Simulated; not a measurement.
The numbers below are computed, except where a source is named.
Valence configurations of Ac (all share [Rn]). Level of theory: scalar-relativistic Kohn-Sham, PBE, spin-unpolarised, spherical densities, finite nucleus; Fermi nuclear charge, rms radius 5.6697 fm (a radial shooting solver on a logarithmic mesh with Libxc functionals). Energies are relative to 6d1 7s2; eigenvalues in eV.

| valence | E (eV) | e(5f) | e(6d) | e(7p) | e(7s) |
|---|---|---|---|---|---|
| 6d1 7s2 | 0.000 | - | -2.257 | - | -3.941 |
| 7s2 7p1 | 1.424 | - | - | -1.940 | -5.059 |
| 6d1.5 7s1.5 | 0.855 | - | -2.037 | - | -3.779 |
| 6d0.5 7s2 7p0.5 | 0.622 | - | -2.994 | -1.576 | -4.511 |
| 6d3 | 3.565 | - | -1.540 | - | - |
| 6d1 7s1 7p1 | 2.833 | - | -3.196 | -1.774 | -4.684 |
| 6d2 7s1 | 1.737 | - | -1.844 | - | -3.635 |
| 5f1 6d0.5 7s1.5 | 3.414 | -0.197 | -3.031 | - | -4.768 |
| 5f1 6d1 7s1 | 4.285 | -0.223 | -3.061 | - | -4.802 |

NIST lists [Rn] 6d1 7s2 as the ground configuration; this level of theory agrees among the configurations tried. The energies are those of spherical spin-averaged densities, not of single terms. No valid solution was reached for [Rn] 5f1 7s2.

Time and hardware: 10 timed runs behind this (1 unconverged or failed) lasted 0.22 to 2.4 s of wall time each (median 0.23 s), on one thread (processor not recorded).
